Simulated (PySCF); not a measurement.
Broadened absorption spectrum of Ga(NCMe)Me3

Ga(NCMe)Me3, C₅H₁₂GaN.
SMILES: `CC#[N]->[Ga]([CH3])([CH3])[CH3]`

Level of theory: PySCF, TDDFT wB97X-D/def2-SVPD, vertical, gas phase, core orbitals frozen in the response. Isolated species at its PBE0-D3(BJ)/def2-SVP geometry, gas phase. Relativistic effects, spin–orbit coupling among them, are left out although an element past zinc is present.

Each state is given a Gaussian of 0.5 eV full width at half maximum, with ε(max) = 2.175×10⁸ f / Δν̃ (Δν̃ the width in cm⁻¹). The width is an assumption, not a result. The curve ends short of the highest state used, and states not computed would add to its high-energy end.

| E (eV) | ε (L mol⁻¹ cm⁻¹) |
| --- | --- |
| 5.39 | 3 |
| 5.49 | 17 |
| 5.58 | 67 |
| 5.68 | 248 |
| 5.77 | 678 |
| 5.87 | 1723 |
| 5.97 | 3623 |
| 6.06 | 6047 |
| 6.16 | 9038 |
| 6.25 | 11234 |
| 6.35 | 12257 |
| 6.45 | 11392 |
| 6.54 | 9294 |
| 6.64 | 6373 |
| 6.73 | 4055 |
| 6.83 | 2430 |
| 6.93 | 1848 |
| 7.02 | 1873 |
| 7.12 | 1999 |
| 7.21 | 1910 |
| 7.31 | 1579 |
| 7.41 | 1280 |
| 7.50 | 1316 |
| 7.60 | 1818 |

Question: Locate the maxima and give the states behind the curve.

Answer: 195 nm (6.35 eV), ε about 12000, made up of S4 (47%), S5 (22%) and S6 (21%); 174 nm (7.13 eV), ε about 2000, made up of S7 (50%) and S8 (47%) (ε in L mol⁻¹ cm⁻¹; maxima over ε = 5, shares over 10%). At its high-energy end, 7.60 eV, the curve is still rising (ε about 1800, from S10 and S11). The states used: S1 6.14 eV (f 0.0011); S2 6.16 eV (f 0.017); S3 6.17 eV (f 0.015); S4 6.28 eV (f 0.113); S5 6.47 eV (f 0.058); S6 6.49 eV (f 0.059); S7 7.14 eV (f 0.018); S8 7.16 eV (f 0.018); S9 7.80 eV (f 0.0034); S10 7.85 eV (f 0.030); S11 7.86 eV (f 0.028); S12 7.89 eV (f 0.0000); S13 7.98 eV (f 0.0000); S14 8.20 eV (f 0.0005).

Question: On this curve, what absorbance would a 10⁻⁵ mol/L sample give at 193 nm over a 1 cm path?

Answer: 193 nm is 6.424 eV, where ε is about 12000 L mol⁻¹ cm⁻¹, so A = ε c l ≈ 0.12 (Beer–Lambert, with the gas-phase spectrum and the assumed width).

Question: What would ε be at 6.35 eV, the highest of these maxima, with half the width (0.25 eV)?

Answer: About 16800 L mol⁻¹ cm⁻¹ against 12300, a factor of about 1.4; a lone state at its own centre would give exactly 2.

Question: Coming from long wavelengths, where does ε first pass 100 L mol⁻¹ cm⁻¹?

Answer: At about 221 nm (5.61 eV), 0.53 eV below S1.

The TDDFT wB97X-D/def2-SVPD run behind this (19 atoms in its input) took 1.7 min (wall time) on one thread of Arm Neoverse V2, with a peak memory of 1.4 GiB. The host was shared with other jobs, which can slow a run.
